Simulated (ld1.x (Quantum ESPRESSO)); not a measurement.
chlorine: excitation energies, all-electron against PAW

Cl (Z = 17), PAW, made with ld1.x (Quantum ESPRESSO) 7.5 (LDA (PZ), scalar-relativistic). Core [He], reference 2s2 2p6 3s2 3p5. Waves: 2s (bound): rcut 0.80, rcutus 0.90 bohr; 3s (bound): rcut 0.80, rcutus 0.90 bohr; 2p (bound): rcut 0.60, rcutus 0.75 bohr; 3p (bound): rcut 0.60, rcutus 0.75 bohr. Local part: all-electron potential smoothed inside 0.70 bohr (lloc = -1). Core correction: Bessel-smoothed model core, default radius (core density twice the valence density). Augmentation charge: PSQ, inside the norm-conserving radii.

Energies are relative to the spin-unpolarised reference configuration 2s2 2p6 3s2 3p5; without spin polarisation the order of configurations can differ from experiment. Spin-polarised rows fill each open shell by Hund’s rule, majority spin first.

Its overlap operator is not positive definite in a basis up to 400 Ry (lowest eigenvalue s -0.17), so the file is unfit for use: the generalised eigenproblem breaks down once the basis is large enough, and its test numbers describe a broken file.

```json
{"valence configuration": "2s2 2p6 3s2 3p4", "charge": "+1", "ΔE all-electron (eV)": "13.972", "error AE − PS (meV)": "0.0"}
{"valence configuration": "2s2 2p6 3s2 3p3", "charge": "+2", "ΔE all-electron (eV)": "39.500", "error AE − PS (meV)": "-0.2"}
{"valence configuration": "2s2 2p6 3s2 3p2", "charge": "+3", "ΔE all-electron (eV)": "77.895", "error AE − PS (meV)": "-0.5"}
{"valence configuration": "2s2 2p5 3s2 3p5", "charge": "+1", "ΔE all-electron (eV)": "210.172", "error AE − PS (meV)": "+98"}
{"valence configuration": "2s2 2p6 3s1 3p6", "charge": "0", "ΔE all-electron (eV)": "12.048", "error AE − PS (meV)": "-0.2"}
{"valence configuration": "2s2 2p6 3s1 3p5", "charge": "+1", "ΔE all-electron (eV)": "26.566", "error AE − PS (meV)": "-0.1"}
{"valence configuration": "2s2 2p6 3s2 3p4.5", "charge": "+0.5", "ΔE all-electron (eV)": "5.634", "error AE − PS (meV)": "0.0"}
{"valence configuration": "2s2 2p6 3s2 3p5 (spin-polarised)", "charge": "0", "ΔE all-electron (eV)": "-0.186", "error AE − PS (meV)": "0.0"}
{"valence configuration": "2s2 2p6 3s2 3p4 (spin-polarised)", "charge": "+1", "ΔE all-electron (eV)": "13.092", "error AE − PS (meV)": "0.0"}
```

Levels in the configuration 2s2 2p6 3s2 3p3:

| level | all-electron (eV) | pseudo (eV) |
| --- | --- | --- |
| 2s | -279.558 | -279.544 |
| 2p | -219.561 | -219.547 |
| 3s | -44.870 | -44.869 |
| 3p | -31.765 | -31.763 |

The ghost test of this file was not conclusive.

Cost: the run behind this needed 1.2 s of wall time on one thread (processor not recorded).
